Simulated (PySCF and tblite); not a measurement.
The numbers below are computed, except where a source is named.
C₆H₁₁Br, numbered as in [Br:1][CH:2]1[CH2:3][CH2:4][CH2:5][CH2:6][CH2:7]1.

The ensemble was built from 90 distance-geometry starts (ETKDG and KDG, MMFF94s, GFN2-xTB) and rests on PBE0-D3(BJ)/def2-SVP geometries. Energies: PBE0-D3(BJ)/def2-TZVP, with GFN2-xTB thermal terms (modes under about 100 cm⁻¹ blended into free rotors). Symmetry numbers and mirror images are counted. Conformers within 4 kcal/mol (GFN2-xTB free energy) were kept, 5 at most. Couplings: B3LYP/pcSseg-1 with pcJ-1 on H (gas phase; spin-dipole term only for pairs with B, N, F, Si or P). Couplings are for ¹H. Of two unlike H on one atom, a is the less shielded (PBE0/pcSseg-1). (PySCF 2.14, tblite 0.8.)

The 6-ring runs over atoms 2–3–4–5–6–7.

| conformer | shape | weight % |
| --- | --- | --- |
| 1 | 6-ring chair (all substituents equatorial) | 68.3 |
| 2 | 6-ring chair (Br1 axial) | 31.7 |

Task: Give the couplings in each conformer and the averages at 298.15 K (pairs that fast motion interchanges averaged).

Result: 
```tsv
coupling	pairs	1	2	average (Hz)
³J(H2,H3b)	2	13.3	3.9	10.3
³J(H2,H3a)	2	5.1	4.0	4.8
⁴J(H2,H4a)	2	-0.4	-0.9	-0.6
²J(H3b,H3a)	2	-14.2	-15.7	-14.7
³J(H3b,H4a)	2	4.5	4.3	4.5
³J(H3b,H4b)	2	14.7	3.5	11.2
⁴J(H3b,H5b)	2	0.0	1.6	0.5
⁴J(H3b,H7b)	1	0.2	2.2	0.8
³J(H3a,H4a)	2	3.8	14.2	7.1
³J(H3a,H4b)	2	4.1	4.4	4.2
⁴J(H3a,H5a)	2	1.4	0.0	0.9
⁴J(H3a,H7a)	1	1.9	0.6	1.5
²J(H4a,H4b)	2	-15.3	-15.0	-15.2
³J(H4a,H5a)	2	3.1	14.7	6.8
³J(H4a,H5b)	2	4.2	4.5	4.3
⁴J(H4a,H6a)	1	2.2	0.2	1.6
³J(H4b,H5a)	2	4.2	4.3	4.3
³J(H4b,H5b)	2	14.4	3.4	10.9
²J(H5a,H5b)	1	-14.9	-14.8	-14.9
```

Spin–orbit effects of the heavy atoms on shieldings are missing.

The calculation behind this (18 atoms in its input) needed 4.2 min (wall time) on one thread of Arm Neoverse V1. The host was shared with other jobs, which can slow a run.
